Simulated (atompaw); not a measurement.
**Building the PAW (atompaw) potential for nobelium (No) (PBE, scalar-relativistic).**

atompaw 4.2.0.5 was run on this input:

```
No 102
GGA-PBE scalarrelativistic loggrid 2001 logderivrange -8 5 326
7 7 6 5 0 0
7 0 0
7 1 0
6 2 0
0 0 0
c
c
c
c
c
v
v
c
c
c
c
v
v
c
c
c
v
c
c
3
3.00 2.65 2.05 2.00
n
n
y
1.1
n
y
-0.1
y
1.4
n
custom polynom vanderbiltortho sinc
4 0 troulliermartins
2.10
3.00
1.60
3.00
3.00
3.00
3.00
3.00
PWSCFOUT
UPFDX 0.0125d0 UPFXMIN -7.d0 UPFZMESH 102.d0
END
```

Command:

```bash
atompaw < No.input > No.log
```

Resulting log (summary file):

```
Completed calculations for No (AE)

 Exchange-correlation type: GGA, Perdew-Burke-Ernzerhof

 Radial integration grid is logarithmic
 r0 =   6.8484924E-05 h =   6.9854622E-03   n =      2001 rmax =   8.0000000E+01

 Scalar relativistic calculation

 AEatom converged in  36 iterations
   nz     = 102.00
   delta  =       1.729344435848E-14

 All Electron Orbital energies:
  n  l      occupancy      energy
  1  0      2.0000000E+00 -1.1060846E+04
  2  0      2.0000000E+00 -2.1557132E+03
  3  0      2.0000000E+00 -5.6203681E+02
  4  0      2.0000000E+00 -1.5200445E+02
  5  0      2.0000000E+00 -3.5935640E+01
  6  0      2.0000000E+00 -5.8253062E+00
  7  0      0.0000000E+00 -1.1875605E+00
  2  1      6.0000000E+00 -1.7101910E+03
  3  1      6.0000000E+00 -4.4138446E+02
  4  1      6.0000000E+00 -1.1285049E+02
  5  1      6.0000000E+00 -2.3331526E+01
  6  1      6.0000000E+00 -2.9954121E+00
  7  1      0.0000000E+00 -7.4312769E-01
  3  2      1.0000000E+01 -3.5439949E+02
  4  2      1.0000000E+01 -7.9695103E+01
  5  2      1.0000000E+01 -1.1879754E+01
  6  2      0.0000000E+00 -9.4809594E-01
  4  3      1.4000000E+01 -4.6598240E+01
  5  3      1.4000000E+01 -1.5381841E+00

 Total energy
   Total                    :   -73183.56550274757319

 ---
 Completed calculations for No (SC)

 Exchange-correlation type: GGA, Perdew-Burke-Ernzerhof

 Radial integration grid is logarithmic
 r0 =   6.8484924E-05 h =   6.9854622E-03   n =      2001 rmax =   8.0000000E+01

 Scalar relativistic calculation

 SCatom converged in   4 iterations
   nz     = 102.00
   delta  =       1.114849377318E-14

 Valence Electron Orbital energies:
  n  l      occupancy      energy
   6  0      2.0000000E+00 -5.8253062E+00
   7  0      0.0000000E+00 -1.1875605E+00
   6  1      6.0000000E+00 -2.9954121E+00
   7  1      0.0000000E+00 -7.4312770E-01
   6  2      0.0000000E+00 -9.4809594E-01

 Total energy
   Total                    :   -73183.56550270109437
   Valence                  :    -1195.70922953232093

 PAW parameters:
       lmax =            3
         rc =    3.0006754969627507
        irc =         1531
   rc_shape =    2.6646739198096245
    rc_vloc =    2.0577476515182336
    rc_core =    2.0010443508150799
   Vloc: Norm-conserving Troullier-Martins with l= 4;e=   0.0000E+00
   Projector type: polynomial pseudization + Vanderbilt ortho.
   Sinc^2 compensation charge shape zeroed at   2.6647E+00

 Number of basis functions     8
 No.   n  nodes  l      Energy         Cp coeff         Occ
  1    6    5    0   -0.5825306E+01  0.1585860E+00  0.2000000E+01
  2    7    6    0   -0.1187560E+01  0.2160653E+01  0.0000000E+00
  3    6    4    1   -0.2995412E+01  0.2997320E+00  0.6000000E+01
  4    7    5    1   -0.7431277E+00  0.1277737E+02  0.0000000E+00
  5    6    3    2   -0.9480959E+00  0.3914368E+01  0.0000000E+00
  6  999    4    2    0.1100000E+01  0.1228065E+01  0.0000000E+00
  7  999    2    3   -0.1000000E+00  0.5200468E+02  0.0000000E+00
  8  999    3    3    0.1400000E+01  0.9351673E+01  0.0000000E+00

 Eigenvalues of overlap operator (in the basis of projectors):
    1        2.67976476E-01
    2        5.85670066E-01
    3        8.06091714E-01
    4        1.74579431E+00
    5        5.30963525E+01
    6        9.59657159E+01
    7        5.52501653E+02
    8        3.27076122E+03

 Orbital leakage outside PAW augmentation regions
   orb  is_core?  %out_of_sphere
   1 0    T           0.00
   2 0    T           0.00
   3 0    T           0.00
   4 0    T           0.00
   5 0    T           0.00
   6 0    F           0.06
   7 0    F          51.91
   2 1    T           0.00
   3 1    T          -0.00
   4 1    T           0.00
   5 1    T           0.00
   6 1    F           1.48
   7 1    F          83.15
   3 2    T           0.00
   4 2    T           0.00
   5 2    T           0.00
   6 2    F          31.06
   4 3    T          -0.00
   5 3    T           0.59

 Summary of PAW energies
   Total valence energy     :  -1195.70922768795072
   Smooth energy            :    -42.07687361093356
   One center               :  -1153.63235407701723
   Smooth kinetic           :     21.30543561392967
   Vloc energy              :    -49.86161853989228
   Smooth exch-corr         :    -16.92111217570201
   One-center xc            :  -1126.92646375385198
```

The run took about 12 s on one core of a shared server CPU.
